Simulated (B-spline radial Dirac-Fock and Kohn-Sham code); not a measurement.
## Photoionisation of protactinium ions at Cr Kα (5414.7 eV)

Level of theory: a relativistic central-field model (Hartree-Slater potential of the initial state, Latter tail, multipole expansion of the photon field, Dirac-Fock thresholds); a radial B-spline solver. Cross sections in kb; a dash marks an empty subshell or a threshold above the photon energy.

```
 ion     configuration  total    3s    4s  5p3/2  5d3/2     6s
  Pa  [Rn] 5f2 6d1 7s2  304.3  12.8  4.62   3.02   2.19  0.258
 Pa⁺      [Rn] 5f2 7s2  304.2  12.7  4.62   3.02   2.19  0.260
Pa²⁺      [Rn] 5f2 6d1  304.3  13.0  4.62   3.01   2.19  0.260
```

Values without a named source are computed, but for edge energies of neutral atoms, which are taken from tables.
